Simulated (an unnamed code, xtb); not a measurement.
One start relaxed at several levels (xtb for GFN2-xTB, else the unnamed code in def2-TZVP with def2 ECPs; the unnamed code runs restricted): YBr3, start shape: trigonal planar.

```xyz
4

Y      0.0000     0.0000     0.0000
Br    -0.1690     2.3562    -2.1627
Br    -2.5493    -0.7002     1.8078
Br     2.7183    -1.6559     0.3549
```
Charge 0, spin multiplicity 1.

The start has about D3h symmetry, which a relaxation tends to keep; saddle points are then followed down their imaginary modes, and whether a run stops on one can hang on numerical noise. Bonds are judged by distance (1.2 times the sum of covalent radii, 1.32 for bridging hydrogen, 1.5 where pieces are held stiffly; atoms across a flat four-ring of two O, N, S or halogen bridges, and doubly bridged s-block atoms, are not joined).

```tsv
level	first stationary point	lowering from it (kcal/mol)	final structure	point group	Br–Y bonds (Å)	lowest mode (cm⁻¹)	rough cost (core-s, shared machine)
GFN2-xTB	first-order saddle, 80i cm⁻¹	18.0	same bonds, pyramidal, angles summing to 280°	C3v	2.594	66	-
PBE0-D3(BJ)	not tested (no Hessian)	0.0	same bonds, trigonal planar	D3h	2.586	-	300
```
